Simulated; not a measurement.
All-electron atom: Mt in [Rn] 5f14 6d7 7s2 (a chosen configuration; the ground configuration is not known).

All-electron calculation, scalar-relativistic Kohn-Sham, PBE, spin-polarised, spherical densities, finite nucleus; open shells are filled with parallel spins first (spin-orbit coupling, left out, can overturn this in heavy ions); Fermi nuclear charge, rms radius 6.02 fm (estimated from 0.836 A^(1/3) + 0.57 fm). Program: a radial shooting solver on a logarithmic mesh with Libxc functionals.

Energy parts (hartree):
| part | energy |
|---|---|
| total | -43589.3718 |
| kinetic | 56377.8876 |
| electron-nucleus | -114994.5152 |
| Hartree | 15674.9696 |
| exchange-correlation | -647.7137 |

Orbitals (lengths in bohr, moments of r in powers of bohr; r(90%) holds 90 % of the orbital's charge):
| orbital | occ. | eigenvalue (hartree) | r(90%) | <1/r> | <r^2> | <r^4> |
|---|---|---|---|---|---|---|
| 1s up | 1 | -6558.656 | 0.0196 | 174.5 | 0.0001548 | 7.405e-08 |
| 1s down | 1 | -6558.656 | 0.0196 | 174.5 | 0.0001548 | 7.405e-08 |
| 2s up | 1 | -1317.207 | 0.0685 | 41.22 | 0.002259 | 9.188e-06 |
| 2s down | 1 | -1317.204 | 0.0685 | 41.22 | 0.002259 | 9.188e-06 |
| 2p up | 3 | -1008.926 | 0.0708 | 30.22 | 0.002286 | 0.00001057 |
| 2p down | 3 | -1008.923 | 0.0708 | 30.22 | 0.002286 | 0.00001057 |
| 3s up | 1 | -350.1208 | 0.167 | 14.79 | 0.01464 | 0.0003257 |
| 3s down | 1 | -350.1197 | 0.167 | 14.79 | 0.01464 | 0.0003257 |
| 3p up | 3 | -267.5125 | 0.182 | 11.81 | 0.01721 | 0.0004640 |
| 3p down | 3 | -267.5114 | 0.182 | 11.81 | 0.01721 | 0.0004640 |
| 3d up | 5 | -214.3255 | 0.173 | 10.68 | 0.01464 | 0.0003716 |
| 3d down | 5 | -214.3233 | 0.173 | 10.68 | 0.01464 | 0.0003716 |
| 4s up | 1 | -98.23201 | 0.344 | 6.478 | 0.06555 | 0.006119 |
| 4s down | 1 | -98.22951 | 0.344 | 6.478 | 0.06555 | 0.006118 |
| 4p up | 3 | -71.46685 | 0.386 | 5.346 | 0.08171 | 0.009642 |
| 4p down | 3 | -71.46464 | 0.386 | 5.346 | 0.08170 | 0.009641 |
| 4d up | 5 | -51.21070 | 0.408 | 4.793 | 0.08812 | 0.01174 |
| 4d down | 5 | -51.20805 | 0.408 | 4.793 | 0.08812 | 0.01174 |
| 4f up | 7 | -31.97048 | 0.402 | 4.439 | 0.08039 | 0.01092 |
| 4f down | 7 | -31.96794 | 0.402 | 4.440 | 0.08038 | 0.01092 |
| 5s up | 1 | -24.58379 | 0.673 | 3.053 | 0.2561 | 0.09096 |
| 5s down | 1 | -24.57767 | 0.673 | 3.053 | 0.2561 | 0.09098 |
| 5p up | 3 | -15.76080 | 0.780 | 2.522 | 0.3404 | 0.1633 |
| 5p down | 3 | -15.75555 | 0.780 | 2.522 | 0.3405 | 0.1633 |
| 5d up | 5 | -8.49673 | 0.902 | 2.145 | 0.4427 | 0.2887 |
| 5d down | 5 | -8.49169 | 0.901 | 2.145 | 0.4424 | 0.2880 |
| 5f up | 7 | -1.83932 | 1.18 | 1.677 | 0.7073 | 0.8763 |
| 5f down | 7 | -1.82795 | 1.18 | 1.682 | 0.7012 | 0.8560 |
| 6s up | 1 | -4.12390 | 1.41 | 1.355 | 1.116 | 1.761 |
| 6s down | 1 | -4.09926 | 1.41 | 1.361 | 1.109 | 1.735 |
| 6p up | 3 | -1.87918 | 1.81 | 1.036 | 1.787 | 4.711 |
| 6p down | 3 | -1.83172 | 1.80 | 1.043 | 1.771 | 4.631 |
| 6d up | 5 | -0.24168 | 3.04 | 0.6598 | 4.565 | 39.45 |
| 6d down | 2 | -0.18307 | 3.17 | 0.6493 | 4.892 | 48.53 |
| 7s up | 1 | -0.31628 | 3.90 | 0.4774 | 8.012 | 101.6 |
| 7s down | 1 | -0.27177 | 4.07 | 0.4616 | 8.600 | 120.0 |

The highest occupied level is 6d down at -4.981 eV. Summed over all electrons, <r^2> = 81.88 bohr^2, which gives a Langevin (diamagnetic) susceptibility term of -64.9 x 10^-6 cm^3/mol. The spin density at the nucleus is 7.2 e/bohr^3 (1s -0.2, 2s -6.4, 3s 2.4, 4s 4.0, 5s 0.5, 6s -95.8, 7s 102.7). The density falls to 0.001 e/bohr^3 at r = 4.54 bohr. Spin moment in Bohr magnetons: 3.

The run behind this took 3.7 s of wall time on one thread (processor not recorded).
